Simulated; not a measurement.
A set of 12 reactions (ligand exchange), with CCSD(T)/CBS values in kJ/mol:

```tsv
reaction	ΔE
`C#C[SiH2]C[SiH3]` + HCl → `[SiH3]C[SiH2]Cl` + `C#C`	-61.2
`C[Si](F)(F)F` + `CCO` → `CCO[Si](C)(F)F` + H–F	33.3
`NCB(O)O` + H₂S → `OB(O)S` + CH₃NH₂	-38.1
`C[SiH2]B1N[SiH2]1` + `[SH][Ti]([Cl])([Cl])[Cl]` → `C[SiH2][S][Ti]([Cl])([Cl])[Cl]` + `B1N[SiH2]1`	-89.3
`CO[SiH](Cl)I` + H–F → `F[SiH](Cl)I` + CH₃OH	-28.6
`[CH3][AlH][O][SiH2]C` + `C[SeH]` → `[CH3][AlH][Se]C` + `C[SiH2]O`	42.1
`[F][Ga]([F])[SeH]` + H–F → `[F][Ga]([F])[F]` + H₂Se	46.3
`C[BH][AlH2]` + PH₃ → `CBP` + `[AlH3]`	-62.2
`[SiH3][SiH2]S` + H₂Se → `S[SiH2][SeH]` + SiH₄	-64.9
`N=C(O)BN` + `O[SiH3]` → `NBO[SiH3]` + `N=CO`	-100.7
`C=C[SiH2]O` + `O[Si](O)(O)O` → `O[SiH2]O[Si](O)(O)O` + `C=C`	-130.4
`CC1=CC(C(F)(F)F)=[O+][Ti-]([OH])([OH])([F])[O]1` + H–F → `CC1=CC(C(F)(F)F)=[O+][Ti-]([OH])([F])([F])[O]1` + H₂O	-42.6
```

Gas-phase electronic energies from the program, PBE0-D4/def2-TZVP geometries. CBS: MP2 limit from def2 TZ/QZ plus the TZ coupled-cluster correction, frozen cores. This one scheme is used for every species. DFT in def2-TZVPP. B3LYP here is the variant with VWN-RPA as its local correlation; programs differ in this. def2 core potentials past Kr. For Ga, I, Se, Ti outer-core shells are correlated without core-valence functions, which leaves a few kJ/mol of doubt a bond. Scalar relativity is left out up to krypton. One conformer a species, not always the lowest.

(1) Give the mean, mean absolute and largest difference (level minus CCSD(T)/CBS, kJ/mol) for: PBE-D4, r2SCAN-D4, PBE0-D4, ωB97X-V, ωB97M-V, PBE, r2SCAN, B3LYP, HF/def2-TZVPP, HF/def2-QZVPP, MP2/def2-QZVPP, SCS-MP2/def2-QZVPP, HF/CBS(def2), MP2/CBS(def2). (Estimate.)

The largest T1 diagnostic in the set is 0.026, for `[SH][Ti]([Cl])([Cl])[Cl]` (customary mark 0.02).

CCSD(T)/CBS is a level of theory with its own doubt, and the functionals carry their triple-zeta basis error, so these figures describe this set and don't rank the functionals.

Results:

(1) Computed: 
| level | mean | mean absolute | largest |
| --- | --- | --- | --- |
| PBE-D4 | 2.3 | 5.7 | 14.3 |
| r2SCAN-D4 | -1.3 | 4.4 | -8.2 |
| PBE0-D4 | 0.9 | 3.7 | 8.8 |
| ωB97X-V | -1.0 | 4.6 | -13.6 |
| ωB97M-V | -1.3 | 3.3 | -8.5 |
| PBE | 2.8 | 8.4 | 20.2 |
| r2SCAN | -1.2 | 5.2 | -9.6 |
| B3LYP | 0.3 | 7.7 | 18.3 |
| HF/def2-TZVPP | -5.5 | 12.4 | -23.0 |
| HF/def2-QZVPP | -6.0 | 13.5 | -25.8 |
| MP2/def2-QZVPP | -2.6 | 3.6 | -11.7 |
| SCS-MP2/def2-QZVPP | -2.5 | 4.0 | -11.4 |
| HF/CBS(def2) | -6.0 | 13.6 | -26.3 |
| MP2/CBS(def2) | -2.7 | 4.6 | -14.2 |

Wall-clock times of runs on species here (2 to 20 atoms): PBE-D4/def2-TZVPP single point (44 runs), 0.2 to 6.5 s each on 2 to 11 threads, plus one NVIDIA H100 GPU for 5 of the runs; wB97X-V/def2-TZVPP single point (44 runs), 0.4 to 17 s each on 2 to 11 threads, plus one NVIDIA H100 GPU for 5 of the runs; MP2/def2-QZVPP single point (29 runs), 3.3 to 47 s each on 2 to 11 threads, plus one NVIDIA H100 GPU for 5 of the runs; PBE0-D4/def2-TZVP vibrational analysis (36 runs), 0.8 s to 4.9 min each on 2 to 4 threads, plus one NVIDIA H100 GPU for one of the runs. They ran on various AMD EPYC, Arm Neoverse and Intel Xeon processors (where recorded). Some hosts and some GPUs were shared, and the program was a development build.
